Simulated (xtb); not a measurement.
xtb input (GFN2-xTB):

```bash
xtb mol.xyz --gfn 2 --sp --chrg 0 --uhf 1
```
mol.xyz:
```
10

N      2.17533844    -0.44065570     0.80233975
C      0.89727492    -0.22678691     0.28243848
C      0.11191812    -1.30686737    -0.26337669
C     -1.10819786    -0.85069848    -0.61061221
S     -1.39826736     0.79706330    -0.33886418
C      0.21658550     0.96200803     0.29877111
H      2.71591316    -1.12914558     0.30054583
H      2.70986845     0.40214218     0.94983233
H      0.45923820    -2.32584087    -0.35209332
H      0.55440502     1.91848999     0.66383940
```

End of the output:

```
         :::::::::::::::::::::::::::::::::::::::::::::::::::::
         ::                     SUMMARY                     ::
         :::::::::::::::::::::::::::::::::::::::::::::::::::::
         :: total energy             -16.635649071398 Eh    ::
         :: gradient norm              0.016842634491 Eh/a0 ::
         :: HOMO-LUMO gap              3.377382785081 eV    ::
         ::.................................................::
         :: SCC energy               -16.862559292293 Eh    ::
         :: -> isotropic ES            0.008607396087 Eh    ::
         :: -> anisotropic ES          0.002222535874 Eh    ::
         :: -> anisotropic XC          0.008818122771 Eh    ::
         :: -> dispersion             -0.007616147029 Eh    ::
         :: repulsion energy           0.226910220895 Eh    ::
         :: add. restraining           0.000000000000 Eh    ::
         :: total charge               0.000000000000 e     ::
         :::::::::::::::::::::::::::::::::::::::::::::::::::::

           -------------------------------------------------
          |                Property Printout                |
           -------------------------------------------------

    * Orbital Energies and Occupations

         #    Occupation            Energy/Eh            Energy/eV
      -------------------------------------------------------------
         1        2.0000           -0.7220019             -19.6467
       ...           ...                  ...                  ...
         4        2.0000           -0.6058307             -16.4855
         5        2.0000           -0.5740156             -15.6198
         6        2.0000           -0.5525344             -15.0352
         7        2.0000           -0.5351316             -14.5617
         8        2.0000           -0.5185508             -14.1105
         9        2.0000           -0.4942313             -13.4487
        10        2.0000           -0.4756450             -12.9430
        11        2.0000           -0.4633986             -12.6097
        12        2.0000           -0.4537677             -12.3476
        13        2.0000           -0.4353245             -11.8458
        14        2.0000           -0.3878535             -10.5540
        15        1.9776           -0.3633744              -9.8879
        16        1.0224           -0.3562016              -9.6927 (HOMO)
        17                         -0.2320851              -6.3154 (LUMO)
        18                         -0.1963817              -5.3438
        19                         -0.1608732              -4.3776
        20                         -0.0989009              -2.6912
        21                          0.0174796               0.4756
        22                          0.0348314               0.9478
        23                          0.0438111               1.1922
        24                          0.0495530               1.3484
        25                          0.1253935               3.4121
        26                          0.1786349               4.8609
        27                          0.1928790               5.2485
       ...                                ...                  ...
        33                          0.6751340              18.3713
      -------------------------------------------------------------
                  HL-Gap            0.1241165 Eh            3.3774 eV
             Fermi-level           -0.3269657 Eh           -8.8972 eV

     #   Z          covCN         q      C6AA      α(0)
     1   7 N        2.634    -0.286    27.385     7.772
     2   6 C        3.083     0.071    26.315     8.409
     3   6 C        3.068    -0.059    29.405     8.892
     4   6 C        2.034    -0.040    32.071     9.147
     5  16 S        2.243    -0.028   142.217    20.071
     6   6 C        2.930    -0.062    29.547     8.914
     7   1 H        0.860     0.165     1.302     1.787
     8   1 H        0.860     0.158     1.347     1.818
     9   1 H        0.926     0.045     2.385     2.415
    10   1 H        0.926     0.036     2.498     2.472

 Mol. C6AA /au·bohr⁶  :       1952.281138
 Mol. C8AA /au·bohr⁸  :      59086.774926
 Mol. α(0) /au        :         71.697564

Wiberg/Mayer (AO) data.
largest (>0.10) Wiberg bond orders for each atom

 ---------------------------------------------------------------------------
     #   Z sym  total        # sym  WBO       # sym  WBO       # sym  WBO
 ---------------------------------------------------------------------------
     1   7 N    3.187 --     2 C    1.117     8 H    0.954     7 H    0.952
     2   6 C    3.955 --     6 C    1.551     3 C    1.143     1 N    1.117
     3   6 C    3.969 --     4 C    1.701     2 C    1.143     9 H    0.961
                             5 S    0.107
     4   6 C    3.210 --     3 C    1.701     5 S    1.274     6 C    0.134
     5  16 S    2.639 --     4 C    1.274     6 C    1.119     3 C    0.107
     6   6 C    3.894 --     2 C    1.551     5 S    1.119    10 H    0.970
                             4 C    0.134
     7   1 H    0.972 --     1 N    0.952
     8   1 H    0.975 --     1 N    0.954
     9   1 H    0.998 --     3 C    0.961
    10   1 H    0.999 --     6 C    0.970
 ---------------------------------------------------------------------------

Topologies differ in total number of bonds
Writing topology from bond orders to xtbtopo.mol

molecular dipole:
                 x           y           z       tot (Debye)
 q only:        0.800      -0.034       0.057
   full:        1.240      -0.031      -0.028       3.155
molecular quadrupole (traceless):
                xx          xy          yy          xz          yz          zz
 q only:        2.975      -0.506      -0.465       0.130       0.709      -2.510
  q+dip:        3.267       0.009       1.274      -1.297       2.188      -4.541
   full:        3.366       0.624       0.649      -1.362       2.181      -4.015

           -------------------------------------------------
Note: The following floating-point exceptions are signalling: IEEE_UNDERFLOW_FLAG IEEE_DENORMAL
normal termination of xtb
          | TOTAL ENERGY              -16.635649071398 Eh   |
          | GRADIENT NORM               0.016842634491 Eh/α |
          | HOMO-LUMO GAP               3.377382785081 eV   |
           -------------------------------------------------

------------------------------------------------------------------------
------------------------------------------------------------------------
 total:
 SCF:
```
